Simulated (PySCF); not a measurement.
Geometry (Å), X unknown:
| atom | x | y | z |
| --- | --- | --- | --- |
| X1 | -0.31 | -0.49 | -0.20 |
| P2 | -0.20 | -0.34 | 2.16 |
| H3 | 0.48 | 0.71 | 2.85 |
| H4 | 0.39 | -1.38 | 2.94 |
| H5 | -1.38 | -0.25 | 2.96 |
| P6 | 1.95 | -0.40 | -0.91 |
| H7 | 2.83 | -1.50 | -0.67 |
| H8 | 2.88 | 0.59 | -0.47 |
| H9 | 2.29 | -0.28 | -2.29 |
| P10 | -1.25 | 1.58 | -0.88 |
| H11 | -2.60 | 1.91 | -0.58 |
| H12 | -1.34 | 1.94 | -2.25 |
| H13 | -0.73 | 2.85 | -0.46 |
| C14 | -1.25 | -2.05 | -0.87 |
| O15 | -1.78 | -2.97 | -1.28 |

Total charge 0, multiplicity 1, PBE0-D3(BJ)/def2-SVP geometry.

GIAO shieldings of the other atoms, PBE0, x2c-TZVPall-2c with free s on X and pcSseg-1 elsewhere, two-component X2C with screened spin–orbit coupling, gas phase (PySCF).

| atoms | spin-free (ppm) | with spin–orbit (ppm) |
| --- | --- | --- |
| P2/P6/P10 | 546.1 | 569.7 |
| O15 | -85.6 | -83.9 |
| C14 | -25.0 | -21.1 |
| H3/H4/H5/H7/H8/H9/H11/H12/H13 | 28.08 | 28.34 |

The difference holds spin–orbit coupling and the nuclei's own spin-dependent field terms, which count from fluorine on.

**Question.** What is X, and roughly what is its own shielding with spin–orbit coupling?

**Answer.** X is palladium (Pd); σ = 1189 ppm at X1. The compound is Pd(PH3)3(CO), CH₉OP₃Pd.

Of two timed runs behind this (inputs of 15 atoms), the shorter took 2 min of wall time and the longer 8 min, on one thread of Arm Neoverse V1. The hosts were shared with other jobs, which can slow a run.
